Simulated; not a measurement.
All-electron atom: Es3+ in [Rn] 5f10. Method: scalar-relativistic Kohn-Sham, LDA (Slater exchange, Perdew-Wang correlation), spin-polarised, spherical densities, finite nucleus; open shells are filled with parallel spins first (spin-orbit coupling, left out, can overturn this in heavy ions); Fermi nuclear charge, rms radius 5.85 fm (estimated from 0.836 A^(1/3) + 0.57 fm); computed with a radial shooting solver on a logarithmic mesh with Libxc functionals.

Normalised radial functions P(r) = r R(r), r in bohr:

r	6s up	6s down	5f down
0.001292	0.1011	0.1003	0.0000
0.001505	0.1093	0.1084	0.0000
0.001766	0.1178	0.1169	0.0000
0.002056	0.1258	0.1248	0.0000
0.002393	0.1332	0.1322	0.0000
0.002808	0.1401	0.1390	0.0000
0.003269	0.1453	0.1442	0.0000
0.003836	0.1487	0.1475	0.0000
0.004466	0.1492	0.1480	0.0000
0.005241	0.1460	0.1449	0.0000
0.006102	0.1385	0.1374	0.0000
0.00716	0.1248	0.1238	0.0001
0.008336	0.1055	0.1047	0.0001
0.009704	0.0793	0.0786	0.0002
0.01139	0.0438	0.0435	0.0003
0.01326	0.0031	0.0030	0.0006
0.01556	-0.0459	-0.0455	0.0010
0.01811	-0.0955	-0.0947	0.0018
0.02125	-0.1464	-0.1452	0.0031
0.02474	-0.1874	-0.1859	0.0051
0.02904	-0.2148	-0.2131	0.0086
0.0338	-0.2176	-0.2158	0.0140
0.03935	-0.1905	-0.1889	0.0224
0.04618	-0.1254	-0.1244	0.0361
0.05376	-0.0312	-0.0310	0.0556
0.06309	0.0897	0.0890	0.0853
0.07345	0.2031	0.2015	0.1247
0.08619	0.2881	0.2858	0.1800
0.1003	0.3039	0.3014	0.2460
0.1177	0.2282	0.2264	0.3270
0.1371	0.0708	0.0702	0.4081
0.1596	-0.1352	-0.1342	0.4818
0.1873	-0.3332	-0.3306	0.5331
0.218	-0.4229	-0.4195	0.5371
0.2558	-0.3504	-0.3474	0.4743
0.2978	-0.1208	-0.1196	0.3402
0.3495	0.2139	0.2126	0.1226
0.4069	0.4937	0.4900	-0.1385
0.4775	0.6077	0.6025	-0.4349
0.5559	0.4714	0.4664	-0.6946
0.6471	0.1201	0.1174	-0.8933
0.7594	-0.3610	-0.3600	-1.0092
0.8841	-0.7739	-0.7693	-1.0254
1.037	-1.0359	-1.0299	-0.9583
1.208	-1.0781	-1.0741	-0.8400
1.417	-0.9402	-0.9409	-0.6869
1.65	-0.7136	-0.7185	-0.5368
1.936	-0.4609	-0.4683	-0.3905
2.254	-0.2636	-0.2707	-0.2717
2.624	-0.1296	-0.1347	-0.1764
3.08	-0.0511	-0.0540	-0.1024
3.585	-0.0173	-0.0186	-0.0552
4.207	-0.0044	-0.0048	-0.0253
4.898	-0.0009	-0.0010	-0.0104
5.748	-0.0001	-0.0001	-0.0034
6.691	0.0000	0.0000	-0.0010
7.852	0.0000	0.0000	-0.0002
9.141	0.0000	0.0000	0.0000

6s up: eigenvalue -88.182 eV, 5 radial nodes at r = 0.0134, 0.0561, 0.145, 0.316, 0.675 bohr, <r> = 1.26 bohr, 90 % of the charge inside 1.79 bohr. 6s down: eigenvalue -86.171 eV, 5 radial nodes at r = 0.0134, 0.0561, 0.145, 0.316, 0.674 bohr, <r> = 1.27 bohr, 90 % of the charge inside 1.80 bohr. 5f down: eigenvalue -32.895 eV, 1 radial node at r = 0.376 bohr, <r> = 1.10 bohr, 90 % of the charge inside 1.75 bohr.

The calculation behind this took 0.35 s of wall time on one thread (processor not recorded).
